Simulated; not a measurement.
A set of 12 reactions (ligand exchange), with CCSD(T)/CBS values in kJ/mol:

| reaction | ΔE |
| --- | --- |
| `CO[SiH2][S][GeH3]` + `BNC` → `B[N](C)[GeH3]` + `CO[SiH2]S` | 54.5 |
| `N[Si](N)(N)O` + HBr → `N[Si](N)(O)Br` + NH₃ | -44.6 |
| `C[SiH](N)O` + `N[SiH](N)F` → `N[Si@H](O)N[Si@@H](N)F` + CH₄ | -88.8 |
| `O[SiH2][AlH][F]` + `C=C(O)[SiH3]` → `C=C([SiH3])[O][AlH][F]` + `O[SiH3]` | -148.3 |
| `BN[SiH2]C=C` + `FC([SiH3])S` → `BSC(F)[SiH3]` + `C=C[SiH2]N` | 47.2 |
| `C[CH](C)[Ga]([Cl])[O][SiH3]` + `BO` → `B[O][Ga]([Cl])[O][SiH3]` + `CCC` | -43.9 |
| `FB(Cl)OC(F)(F)F` + `CC(C)N` → `CC(C)NB(F)Cl` + `OC(F)(F)F` | -27.2 |
| `C[S][Au]` + HBr → `[Br][Au]` + CH₃SH | -14.5 |
| `[F][SnH3]` + `N=C=O` → `O=C=[N][SnH3]` + H–F | 1.6 |
| `COB[SiH2][SiH3]` + H–F → `COBF` + `[SiH3][SiH3]` | -159.8 |
| `[F][Ge]([F])([F])[F]` + CH₃OH → `C[O][Ge]([F])([F])[F]` + H–F | 5.3 |
| `BB[O][AlH2]` + `OC=S` → `[AlH2][O]C=S` + `BBO` | -0.9 |

Computed with an electronic-structure code on PBE0-D4/def2-TZVP structures; ΔE is electronic, products minus reactants. CCSD(T)/CBS is the MP2 limit (def2-TZVPP, def2-QZVPP) plus CCSD(T) − MP2 in def2-TZVPP, frozen cores. This one scheme is used for every species. Functionals use def2-TZVPP. B3LYP here is the variant with VWN-RPA as its local correlation; programs differ in this. Elements past krypton have def2 core potentials. For Au, Br, Ga, Ge, Sn outer-core shells are correlated without core-valence functions, which leaves a few kJ/mol of doubt a bond. Scalar relativity is left out up to krypton. Each species was taken in one conformer, which may not be the lowest.

Question: Give the mean, mean absolute and largest difference (level minus CCSD(T)/CBS, kJ/mol) for: PBE0-D4, B3LYP-D4, ωB97X-V, ωB97M-V, PBE, r2SCAN, PBE0, B3LYP, CCSD/def2-TZVPP, CCSD(T)/def2-TZVPP, HF/def2-QZVPP, MP2/def2-QZVPP, SCS-MP2/def2-QZVPP, CCSD/CBS(def2). (An estimate is asked.)

Answer: Computed: 
```csv
level,mean,mean absolute,largest
PBE0-D4,2.6,5.3,18.1
B3LYP-D4,0.6,4.1,12.7
ωB97X-V,-0.4,5.6,-18.5
ωB97M-V,-0.7,5.0,-16.9
PBE,6.9,8.8,28.8
r2SCAN,2.5,6.4,17.3
PBE0,3.2,6.6,20.3
B3LYP,1.7,7.4,18.9
CCSD/def2-TZVPP,-2.1,5.2,-13.2
CCSD(T)/def2-TZVPP,-1.4,3.5,-9.9
HF/def2-QZVPP,-8.0,17.4,-56.4
MP2/def2-QZVPP,-1.6,4.0,13.8
SCS-MP2/def2-QZVPP,-1.9,3.9,-12.3
CCSD/CBS(def2),-0.8,2.3,-8.2
```

The largest T1 diagnostic in the set is 0.025, for `C[S][Au]` (customary mark 0.02).

CCSD(T)/CBS is a level of theory with its own doubt, and the functionals carry their triple-zeta basis error, so these figures describe this set and don't rank the functionals.

Wall-clock times of runs on species here (2 to 17 atoms): PBE0-D4/def2-TZVPP single point (45 runs), 0.15 to 24 s each on 2 to 4 threads, plus one NVIDIA H100 GPU for 5 of the runs; wB97X-V/def2-TZVPP single point (45 runs), 0.4 to 27 s each on 2 to 4 threads, plus one NVIDIA H100 GPU for 5 of the runs; CCSD(T)/def2-QZVPP single point (12 runs), 0.75 to 87 s each on 2 to 4 threads, plus one NVIDIA H100 GPU for 2 of the runs; PBE0-D4/def2-TZVP vibrational analysis (38 runs), 1.2 s to 5.3 min each on 2 to 4 threads, plus one NVIDIA H100 GPU for 4 of the runs. They ran on various AMD EPYC, Arm Neoverse and Intel Xeon processors (where recorded). Some hosts and some GPUs were shared with other jobs. The program was a development build.
